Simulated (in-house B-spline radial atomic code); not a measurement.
**Removing one electron from Fr⁸³⁺**

Closed shell [He] 2s2. Computed with an all-electron radial atomic-structure program (B-spline basis): Koopmans values of Dirac-Hartree-Fock plus a diagonal self-energy, in second order or with its direct term screened (direct RPA, with the hole-particle interaction, or full time-dependent Hartree-Fock), linearised in energy; no-pair Dirac-Coulomb Hamiltonian, finite nucleus. Shifts add to the Koopmans value (the ΔSCF shift is orbital relaxation alone); the final value takes TDHF screening with Breit and QED.

Command:
```bash
python run_mb.py task.json out
```
Settings (nuclear radius in fm, box in bohr, cutoff in hartree):
```
basis_form          2
Z                   87
core_configuration  [He] 2s2
rms_radius          5.6951
mass_number         223
speed_of_light      137.036
box_radius          1.792
lmax                7
intervals           55
virtual_cutoff      30276.0
```

Time taken, with all properties: 0.5 s on 1 thread of Intel(R) Xeon(R) 6975P-C, with other jobs on the host.

Energies in eV:

```csv
subshell,Koopmans,ΔSCF shift,second order,direct RPA,hole-particle,TDHF,Breit + QED,final
2s1/2,28330.55,-0.413,?,?,?,?,?,?
```

(1) What does the self-energy do to 2s1/2?

## Answers

(1) It shifts the removal energy by 6.054 eV in second order, 5.063 with direct RPA, 5.982 with the hole-particle term and 5.915 with TDHF screening (quasi-particle weight 0.996); Breit and QED add -71.726 eV. The final value is 28264.74 eV, against 28260 ± 190 eV (NIST, tabulated theory).
